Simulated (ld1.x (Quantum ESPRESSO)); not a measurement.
**Before and after: TM potential for radon**

```json
{
 "Element": "Rn (Z = 86)",
 "Generator": "ld1.x (Quantum ESPRESSO) 7.5",
 "Type": "norm-conserving Troullier–Martins (Kleinman–Bylander form)",
 "Functional": "PBE",
 "Relativity": "fully relativistic",
 "Frozen core": "[Xe] 4f14 5d10",
 "Valence charge": "8",
 "Reference configuration": "6s2 6p4.5 (charge +1.5)",
 "Partial waves": "6s (bound): rc 1.65 bohr; 6p (bound): rc 1.80 bohr; 6d channel at 0.45 Ry: rc 1.65 bohr",
 "Local potential": "the d channel",
 "Core correction": "a·sin(br)/r model core inside 1.55 bohr"
}
```

Open shells are filled in proportion to 2j + 1 (rel_dist='average').

Change: wave 6s (bound): rc 1.65 bohr becomes 6s (bound): rc 2.38 bohr.

Cutoffs: the cutoffs (Ry, on a coarse ladder) from which the occupation-weighted sum of valence levels, in a spherical-Bessel basis at the reference potential, stays within 10 and 1 mRy of its value at 400 Ry; they do not see the model core or the augmentation charge, which bear on the density cutoff. Errors are all-electron minus pseudo energies relative to the spin-unpolarised reference configuration.

Task: Predict the effect on cutoff, ghosts and configuration errors.

Result: The potential gets neither clearly harder nor softer (45 Ry and 80 Ry → 45 Ry and 70 Ry); both files keep a bound ghost (p, s); of the 7 tests that both files solve, the error grows in 1 and shrinks in 3 by more than 15 % and 0.3 meV (median size 6.4 → 5.1 meV).

```csv
quantity,base,changed
"cutoff, loose",45 Ry,45 Ry
"cutoff, tight",80 Ry,70 Ry
loose cutoff by channel (10 mRy a level),"s 30 Ry, p 40 Ry","s 21 Ry, p 40 Ry"
bound ghosts,"s, p3/2, p1/2","s, p3/2, p1/2"
"error for 6s2 6p6, meV [ΔE -21.20 eV]",-6.4,-5.1
"error for 6s2 6p5, meV [ΔE -9.20 eV]",-1.4,-1.2
"error for 6s2 6p4, meV [ΔE 11.45 eV]",-2.1,-1.8
"error for 6s2 6p2, meV [ΔE 81.39 eV]",-117,-99
"error for 6s1 6p6, meV [ΔE 5.34 eV]",-14,-44
"error for 6s2 6p3, meV [ΔE 41.46 eV]",-29,-25
"error for 6s2 6p5.5, meV [ΔE -16.23 eV]",-4.0,-3.2
```

 A true bound ghost makes a file unfit for plane-wave use even where its test errors are small: the radial tests pick states by their node count and pass the ghost by.

Of two timed runs behind this, the shorter needed 1.6 s of wall time and the longer 2.1 s, on one thread (processor not recorded).
